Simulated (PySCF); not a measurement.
A run that did not reach its result, on `C[S@](=O)CS(=O)(=O)[O-]` (driver script around PySCF, density fitting, GFN2-xTB geometry as the base; each input is a line of settings and coordinates in Å).

Command:
```bash
OMP_NUM_THREADS=1 python probes_run.py task.json out
```
Input:
```
{"job": {"kind": "nmr", "xc": "PBE0", "basis": "pcSseg-1", "pop": false, "scf": {"max_cycle": 78}}, "charge": 3, "multiplicity": 3}
C     -1.476897     0.658356     0.298457
S     -0.924744    -0.987191    -0.299760
O     -1.640178    -1.935321     0.606237
C      0.761083    -0.841597     0.362265
S      1.408677     0.443707    -0.773145
O      0.447638     0.359696    -1.873030
O      1.339516     1.699578    -0.031925
O      2.760928     0.044042    -1.124696
H     -0.663270     1.360303     0.157095
H     -2.342079     0.951944    -0.286462
H     -1.747778     0.551413     1.344043
H      1.301925    -1.766608     0.201126
H      0.770791    -0.537834     1.402066
```

Output:
```
NotImplementedError: this response code serves closed shells only; the SCF ended at -1173.73457203 Eh with <S^2> = 2.5845
```

On one thread of an Arm Neoverse V1, no GPU, shared host, this took 72 s of wall time and 0.71 GiB of memory at its peak.

Question: What went wrong, and what mends it?

Answer: Multiplicity 3 makes an open shell, and the driver's response routines handle closed shells alone; the run stopped after the SCF. The charge was set to +3 in place of -1. Use an unrestricted response code, or restore the closed-shell charge and spin. With standard settings and the unaltered input the same level converges to E = -1175.70657 Eh in 15 cycles. The SCF energy in the message belongs to the altered spin state, and the message doesn't say whether it converged.

Conformer computed: `[CH3:1][S@:2](=[O:3])[CH2:4][S:5](=[O:6])(=[O:7])[O-:8]`: C1–S2–C4–S5 -70°, S2–C4–S5–O6 -19°.
